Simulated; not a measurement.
Two structures, one formula

The two ends of one reaction step of C₂H₉AlS, closed shell (PBE0-D4/def2-TZVP).

A:

Al1  (-0.283, 0.331, 0.106)
H2  (1.928, -0.255, -1.095)
C3  (0.284, -0.879, 1.527)
C4  (-1.229, -0.210, -1.509)
H5  (1.966, 0.490, -1.006)
S6  (-0.060, 2.502, 0.405)
H7  (1.170, -0.516, 2.054)
H8  (-0.511, -0.988, 2.273)
H9  (0.504, -1.881, 1.146)
H10  (-0.856, -1.160, -1.903)
H11  (-2.295, -0.350, -1.298)
H12  (-1.155, 0.539, -2.302)
H13  (0.537, 2.377, 1.602)
(Å)

B:

Al1  (0.406, -0.338, -0.258)
H2  (1.890, -0.265, -0.866)
C3  (0.183, -1.115, 1.538)
C4  (-1.108, -0.335, -1.517)
H5  (0.735, 2.648, -0.718)
S6  (0.266, 2.145, 0.436)
H7  (0.982, -0.831, 2.229)
H8  (-0.772, -0.842, 1.999)
H9  (0.200, -2.210, 1.478)
H10  (-1.241, -1.335, -1.946)
H11  (-2.055, -0.071, -1.036)
H12  (-0.960, 0.346, -2.361)
H13  (1.473, 2.203, 1.024)
(Å)

Computed with an electronic-structure code (basis: def2-TZVPP); correlated methods freeze the cores. B3LYP uses VWN-RPA correlation.

**Question.** Which structure is lower at CCSD(T), and by how much? (An estimate is asked for; the value comes from the calculation.)

**Answer.** Computed: A, by 14.86 kcal/mol (electronic energy, against the other). By their contacts, A is a complex of C₂H₇AlS ([CH3][Al]([CH3])[SH]) + H₂ and B is C₂H₉AlS ([CH3][AlH]([CH3])[SH2]).

All methods give the same order:

```tsv
method	E(B) − E(A) (kcal/mol)
SPW92	13.08
PBE-D4	15.36
BLYP-D4	15.59
r2SCAN-D4	15.98
B97M-V	13.27
PBE0-D4	14.92
B3LYP-D4	15.18
r2SCAN0-D4	15.58
BHLYP-D4	14.58
CAM-B3LYP-D4	14.28
wB97X-V	14.45
wB97M-V	15.24
B2PLYP	15.69
PBE-QIDH	15.26
RPA on PBE	13.43
HF	14.39
MP2	16.55
CCSD	14.44
CCSD(T)	14.86
```

No T1 diagnostic of these runs exceeds 0.010.

Labels in which every atom is bracketed show which atoms are joined, not bond orders.

For scale, one of the runs: CCSD(T)/def2-TZVPP, 272 basis functions, launched by `dft run in.yaml --threads 4 --pin off --events-out ev --progress --plain --max-ram 9574MiB`. The run took 2.3 min on 4 CPU threads of an Arm Neoverse V1 (shared host), with 6.8 GiB of host memory at its peak.
